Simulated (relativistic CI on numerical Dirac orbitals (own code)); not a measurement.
Electric-dipole transitions in Rg IX

Method of calculation: Dirac-Coulomb-Breit CI, separate exchange-only KLI orbitals for each configuration, model QED, unscaled Slater integrals (own radial code, finite nucleus).

CI space (outside the closed core [Xe] 4f14 5d10 6s2): 5f14 6p6 6d3, 5f14 6p6 6d2 7s, 5f14 6p6 6d2 6f, 5f14 6p6 6d2 7p, 5f14 6p6 6d 7s 7p, 5f14 6p5 6d4, 5f14 6p6 6d 6f 7s, 5f14 6p6 6d2 6g, 5f14 6p6 6d2 7d, 5f14 6p6 6d2 8s, 5f14 6p6 6d2 8p, 5f14 6p6 6d2 5g, 5f14 6p5 6d3 6f, 5f13 6p6 6d4, 5f14 6p6 6d2 7f, 5f14 6p6 6d 5g 7p, 5f14 6p5 6d3 7s, 5f14 6p6 6d2 9s, 5f13 6p6 6d3 7s, 5f14 6p6 6d2 9p, 5f13 6p6 6d3 5g, 5f14 6p6 6d 5g 6f, 5f14 6p6 6d 6g 7p, 5f14 6p6 6d 7s2, 5f14 6p6 6f 7s2, 5f14 6p6 7s2 7p, 5f14 6p6 6g 7s2, 5f14 6p6 7s2 7d, 5f14 6p6 6d 6f2, 5f14 6p6 6f2 7s, 5f14 6p6 6f3, 5f14 6p6 6f2 7p, 5f14 6p6 6f2 6g, 5f14 6p6 6f2 7d, 5f14 6p6 6d 7p2, 5f14 6p6 7s 7p2, 5f14 6p6 6f 7p2, 5f14 6p6 7p3, 5f14 6p6 6g 7p2, 5f14 6p6 7p2 7d, 5f14 6p6 6d 5g 7s, 5f14 6p6 5g 7s2, 5f14 6p6 5g 6f 7s, 5f14 6p6 5g 7s 7p, 5f14 6p6 5g 6g 7s, 5f14 6p6 5g 7s 7d, 5f14 6p6 6d 6f 7p, 5f14 6p6 6f 7s 7p, 5f14 6p6 6f 6g 7p, 5f14 6p6 6f 7p 7d, 5f14 6p6 6d 5g2, 5f14 6p6 5g2 7s, 5f14 6p6 5g2 6f, 5f14 6p6 5g2 7p, 5f14 6p6 5g2 6g, 5f14 6p6 5g2 7d, 5f14 6p6 6d 6g 7s, 5f14 6p6 6f 6g 7s, 5f14 6p6 6g 7s 7p, 5f14 6p6 6g2 7s, 5f14 6p6 6g 7s 7d, 5f14 6p6 6d 6g2, 5f14 6p6 6f 6g2, 5f14 6p6 6g2 7p, 5f14 6p6 6g3, 5f14 6p6 6g2 7d. Double excitations out of closed p, d and f shells are left out; levels of such configurations are missing from the list, as are those of other unlisted configurations, and high levels can miss mixing partners. These lack a partner that the ground configuration has and come out too high: 5f14 6p6 6d2 8s, 5f14 6p6 6d2 8p, 5f14 6p6 6d2 5g, 5f14 6p5 6d3 6f, 5f14 6p6 6d2 7f.

| λ vac (Å) | Lower | Upper | A (s⁻¹) | gf | Branching (%) |
| --- | --- | --- | --- | --- | --- |
| 191.28 | 5f14 6p6 6d3 4F_3/2 [1] | 5f14 6p6 6d 6f 7s 4D°_3/2 [359] | 5.86e+10 | 1.29e+00 | 70.7 |
| 192.88 | 5f14 6p6 6d3 4F_3/2 [1] | 5f14 6p5 6d3 7s 4G°_5/2 [348] | 1.05e+11 | 3.51e+00 | 79.9 |
| 194.77 | 5f14 6p6 6d3 4F_5/2 [2] | 5f14 6p5 6d3 7s 4G°_7/2 [396] | 4.05e+10 | 1.84e+00 | 46.0 |
| 208.90 | 5f14 6p6 6d3 4F_3/2 [1] | 5f14 6p5 6d4 2D°_3/2 [242] | 5.85e+10 | 1.53e+00 | 81.3 |
| 209.69 | 5f14 6p6 6d3 4P_3/2 [3] | 5f14 6p5 6d4 2D°_5/2 [317] | 5.73e+10 | 2.27e+00 | 59.7 |
| 210.53 | 5f14 6p6 6d3 4F_7/2 [4] | 5f14 6p5 6d4 2F°_7/2 [319] | 4.84e+10 | 2.57e+00 | 51.8 |
| 210.54 | 5f14 6p6 6d3 4F_3/2 [1] | 5f14 6p5 6d4 2F°_5/2 [237] | 8.88e+10 | 3.54e+00 | 90.0 |
| 210.62 | 5f14 6p6 6d3 2G_9/2 [5] | 5f14 6p5 6d4 4G°_9/2 [323] | 5.07e+10 | 3.37e+00 | 65.7 |
| 211.37 | 5f14 6p6 6d3 2G_9/2 [5] | 5f14 6p5 6d4 2G°_9/2 [318] | 3.04e+10 | 2.03e+00 | 47.5 |
| 211.82 | 5f14 6p6 6d3 4F_7/2 [4] | 5f14 6p5 6d4 2F°_7/2 [313] | 4.95e+10 | 2.66e+00 | 58.1 |
| 212.63 | 5f14 6p6 6d3 4F_3/2 [1] | 5f14 6p6 6d2 6f 2D°_5/2 [222] | 4.40e+10 | 1.79e+00 | 71.1 |
| 213.52 | 5f14 6p6 6d3 4F_7/2 [8] | 5f14 6p5 6d4 2F°_7/2 [373] | 5.32e+10 | 2.91e+00 | 58.6 |
| 213.60 | 5f14 6p6 6d3 2G_9/2 [5] | 5f14 6p5 6d4 4G°_11/2 [306] | 5.82e+10 | 4.78e+00 | 51.2 |
| 213.65 | 5f14 6p6 6d3 4F_7/2 [4] | 5f14 6p6 6d2 6f 2F°_5/2 [298] | 4.48e+10 | 1.84e+00 | 44.2 |
| 215.11 | 5f14 6p6 6d3 4F_7/2 [4] | 5f14 6p5 6d4 2G°_9/2 [291] | 6.17e+10 | 4.28e+00 | 65.1 |
| 215.79 | 5f14 6p6 6d3 4F_5/2 [2] | 5f14 6p5 6d4 4D°_7/2 [263] | 2.56e+10 | 1.43e+00 | 58.0 |
| 216.26 | 5f14 6p6 6d3 2G_9/2 [5] | 5f14 6p5 6d4 2I°_11/2 [286] | 8.06e+10 | 6.78e+00 | 73.5 |
| 219.09 | 5f14 6p6 6d3 4F_5/2 [2] | 5f14 6p5 6d4 2F°_7/2 [245] | 4.28e+10 | 2.46e+00 | 75.1 |
| 226.69 | 5f14 6p6 6d3 4F_9/2 [9] | 5f14 6p5 6d4 4G°_11/2 [306] | 4.74e+10 | 4.38e+00 | 41.7 |
| 227.65 | 5f14 6p6 6d3 2H_11/2 [12] | 5f14 6p5 6d4 2I°_13/2 [326] | 1.40e+11 | 1.52e+01 | 100.0 |
| 229.70 | 5f14 6p6 6d3 4F_9/2 [9] | 5f14 6p5 6d4 2I°_11/2 [286] | 2.87e+10 | 2.73e+00 | 26.2 |
| 230.00 | 5f14 6p6 6d3 4F_7/2 [8] | 5f14 6p5 6d4 4F°_9/2 [280] | 4.60e+10 | 3.64e+00 | 61.4 |
| 250.09 | 5f14 6p6 6d3 2H_11/2 [12] | 5f14 6p6 6d2 6f 2I°_13/2 [225] | 3.68e+10 | 4.83e+00 | 100.0 |
| 253.02 | 5f14 6p6 6d3 2G_9/2 [17] | 5f14 6p6 6d2 6f 2H°_11/2 [272] | 9.32e+10 | 1.07e+01 | 86.8 |
| 257.02 | 5f14 6p6 6d3 4F_9/2 [9] | 5f14 6p6 6d2 6f 4G°_11/2 [183] | 2.16e+10 | 2.57e+00 | 74.9 |
| 350.21 | 5f14 6p6 6d3 4F_9/2 [9] | 5f14 6p6 6d2 7p 4D°_7/2 [66] | 1.71e+10 | 2.52e+00 | 56.6 |
| 355.16 | 5f14 6p6 6d3 2H_11/2 [12] | 5f14 6p6 6d2 7p 2G°_9/2 [72] | 2.20e+10 | 4.16e+00 | 59.1 |
| 360.67 | 5f14 6p6 6d3 2G_9/2 [5] | 5f14 6p6 6d2 7p 2G°_7/2 [56] | 1.58e+10 | 2.47e+00 | 52.8 |
| 447.60 | 5f14 6p6 6d3 4F_3/2 [1] | 5f14 6p6 6d2 7p 2D°_3/2 [37] | 1.11e+10 | 1.33e+00 | 85.2 |
| 521.16 | 5f14 6p6 6d2 7s 4F_9/2 [26] | 5f14 6p6 6d2 7p 4G°_11/2 [71] | 1.13e+10 | 5.54e+00 | 67.8 |

Terms are leading LS components. Brackets give the number of a level in order of energy, since labels repeat. The list gives strong lines, with weight on those to low levels, without lines whose two gauges differ by over a factor of 2.5, among the lowest 400 of 9279 levels, so that lines to higher ones, which can be the strongest, are missing. Levels whose partners in the same complex of configurations lie outside the list can be far off, and so can their lines. Rates are taken at the computed energies, electric ones in the length gauge.

At this charge configurations can still be misplaced by up to about 7 % of their energy. Terms inside the open d or f shell come out 10 to 20 % too wide with unscaled integrals. Levels and lines within the n = 5 or 6 shells can be off by up to 10 % or somewhat more, and those that change n by about 2 %, since core polarisation is missing.

LS names give the leading component of a level, which can be under half, so a name can repeat, a term be missing and a line seem to break the LS rules.

Run time: the run behind this needed 15 s (wall time) on one thread of Intel Xeon 6975P-C (Granite Rapids). The host was shared with other jobs.
